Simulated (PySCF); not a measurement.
C₃H₁₁Si₃, charge +1, singlet, geometry from GFN2-xTB (a state made from the parent by changing its charge). Base run: HF/STO-3G run with PySCF.

Geometry (Å):
```xyz
17

C      1.6222    -0.4592    -0.8434
Si     0.3834    -1.7392    -0.3135
C     -1.3948    -1.2051    -0.3949
Si    -1.7096     0.4227     0.6581
C     -0.4050     1.6818     0.0725
Si     1.4346     1.2000     0.1907
H      1.4841    -0.1957    -1.8922
H      2.6505    -0.8076    -0.7460
H      0.7860    -2.9828     0.3266
H     -1.6861    -0.9795    -1.4210
H     -2.0794    -1.9770    -0.0429
H     -1.4852     0.0387     2.0537
H     -3.0812     0.8420     0.3831
H     -0.6280     1.9641    -0.9578
H     -0.5436     2.5919     0.6540
H      1.8030     0.8517     1.5649
H      2.3286     2.1795    -0.4211
```
Charge +1, spin multiplicity 1.
All else is at PySCF's defaults.

Each row names what was changed in the base input (with any setting that the change needs).

```
change                                                                                        basis functions      E (Eh)  HOMO (eV)  HOMO-LUMO gap (eV)                outcome
--------------------------------------------------------------------------------------------  ---------------  ----------  ---------  ------------------  ---------------------
base                                                                                                       53  -975.34704     -13.94               12.53              converged
basis = x2c-SVPall; relativity = none                                                                     151  -986.04334     -15.74               11.37              converged
basis = cc-pVDZ-DK; relativity = spin-free X2C; nucleus = Gaussian (with mol.nucmod = 'G')                151  -988.42944     -15.62               11.30              converged
basis = ANO-RCC-VDZP; relativity = spin-free X2C                                                            -           -          -                   -  cut at the time limit
basis = cc-pVDZ-DK; relativity = none                                                                     151  -986.21391     -15.63               11.30              converged
basis = ANO-RCC-VDZP; relativity = spin-free X2C; nucleus = Gaussian (with mol.nucmod = 'G')              151  -988.51082     -15.67               11.37              converged
basis = x2c-SVPall; relativity = spin-free X2C                                                            151  -988.05264     -15.73               11.36              converged
basis = x2c-SVPall; relativity = spin-free X2C; nucleus = Gaussian (with mol.nucmod = 'G')                151  -988.05213     -15.73               11.36              converged
basis = cc-pVDZ-DK; relativity = spin-free X2C                                                            151  -988.43000     -15.62               11.30              converged
basis = ANO-RCC-VDZP; relativity = none                                                                   151  -986.24538     -15.68               11.38              converged
```

Absolute energies of different levels of theory aren't comparable as measures of quality.

Basis sets contracted for a relativistic Hamiltonian are a mismatch without it, so the rows without relativity aren't non-relativistic limits. No row has spin-orbit coupling; sets with core potentials leave out the core electrons.
